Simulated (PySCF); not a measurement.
Compound: C4H7F3Ge.
Cartesian coordinates in Å at the PBE0-D3(BJ)/def2-SVP level; atoms count from 1:
```
atom  x, y, z in Å
C1     2.5806   -0.5732    0.2052
C2     1.2927   -0.7272   -0.1111
C3     0.4593    0.2747   -0.8374
Ge4   -0.8635    1.1261    0.3367
C5    -2.1586   -0.2885    0.8989
F6    -2.8065   -0.7951   -0.1621
F7    -3.0846    0.1734    1.7476
F8    -1.5443   -1.3171    1.5062
H9     3.1387    0.3250   -0.0799
H10    3.1242   -1.3421    0.7596
H11    0.7780   -1.6428    0.2043
H12    1.0790    1.0736   -1.2746
H13   -0.1107   -0.1925   -1.6578
H14   -0.2198    1.6941    1.6093
H15   -1.6870    2.1943   -0.4016
```

The closed-shell ground state was solved at several levels (PySCF, density fitting, gas phase). Relativistic effects, spin–orbit coupling among them, are left out although an element past zinc is present.

```
                       level  basis functions  HOMO (eV)  LUMO (eV)  gap (eV)  dipole (D)
                 HF/pcSseg-1              195      -9.76       3.47     13.23        2.80
               PBE0/pcSseg-1              195      -7.40      -0.16      7.24        2.29
B3LYP/pcJ-1 (pcSseg-1 on Ge)              300      -7.16      -0.37      6.79        2.27
```

Question: What might CAM-B3LYP/def2-SVPD (243 basis functions) give for the same quantities?

Answer: HOMO -8.74 eV, LUMO 0.74 eV, gap 9.48 eV, dipole 2.53 D.

Question: Over all these levels, which gives the widest orbital gap and which the narrowest?

Answer: HF/pcSseg-1 (Hartree–Fock, all exact exchange) has the widest, 13.23 eV, and B3LYP/pcJ-1 (pcSseg-1 on Ge) (global hybrid, 20 % exact exchange) the narrowest, 6.79 eV. Functional and basis both differ between the two, so the spread mixes both effects.

Question: How far do the dipole and the HOMO energy spread over the levels?

Answer: The dipole runs from 2.27 to 2.80 D (mean 2.47 D) and the HOMO from -9.76 to -7.16 eV.

One conformer stands for the species.

Time and hardware: 4 timed runs behind this (inputs of 15 atoms) took 17 s to 2.3 min of wall time each, on one thread of Arm Neoverse V1. For example: HF/pcSseg-1 NMR shielding, 17 s; PBE0/pcSseg-1 NMR shielding, 39 s; TDDFT CAM-B3LYP/def2-SVPD, 2.2 min. The times give a sense of scale, and aren't a controlled comparison. The hosts were shared with other jobs.
